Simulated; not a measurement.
Results of a calculation; reference values are marked as such.
Cr+, 23 electrons, occupied as [Ne] 3s2 3p5.5 3d5 4f0.5 (fractional occupations, a model configuration). Level of theory: non-relativistic Kohn-Sham, revTPSS, spin-unpolarised, spherical densities, point nucleus; meta-GGA in the generalised Kohn-Sham scheme (a radial shooting solver on a logarithmic mesh with Libxc functionals).

Unscreened Slater integrals over Kohn-Sham orbitals (cm^-1).

| integral | value |
|---|---|
| F0(4f,4f) | 18439 |
| F2(4f,4f) | 10634 |
| F4(4f,4f) | 7216.9 |
| F6(4f,4f) | 5386.0 |
| F0(4f,3d) | 22646 |
| F2(4f,3d) | 770.76 |
| F4(4f,3d) | 118.22 |
| G1(4f,3d) | 74.844 |
| G3(4f,3d) | 41.880 |
| G5(4f,3d) | 28.448 |
| F0(4f,3p) | 22649 |
| F2(4f,3p) | 399.48 |
| G2(4f,3p) | 5.4033 |
| G4(4f,3p) | 3.4319 |
| F0(4f,3s) | 22649 |
| G3(4f,3s) | 2.4922 |
| F0(3d,3d) | 160040 |
| F2(3d,3d) | 72320 |
| F4(3d,3d) | 44667 |
| F0(3d,3p) | 179520 |
| F2(3d,3p) | 83304 |
| G1(3d,3p) | 103640 |
| G3(3d,3p) | 62170 |
| F0(3d,3s) | 183940 |
| G2(3d,3s) | 77978 |
| F0(3p,3p) | 205660 |
| F2(3p,3p) | 103010 |
| F0(3p,3s) | 211420 |
| G1(3p,3s) | 140400 |
| F0(3s,3s) | 217750 |

Derived for the open shells (J is the average intra-shell exchange parameter used in DFT+U). 3p: J = F2/5 = 20600 cm^-1. 3d: Racah B = F2/49 - 5 F4/441 = 969.5 cm^-1, C = 35 F4/441 = 3545 cm^-1, C/B = 3.66, F4/F2 = 0.618, J = (F2 + F4)/14 = 8356 cm^-1. 4f: F4/F2 = 0.679, F6/F2 = 0.507, J = (286 F2 + 195 F4 + 250 F6)/6435 = 900.5 cm^-1.

Time and hardware: the run behind this needed 0.13 s of wall time on one thread (processor not recorded).
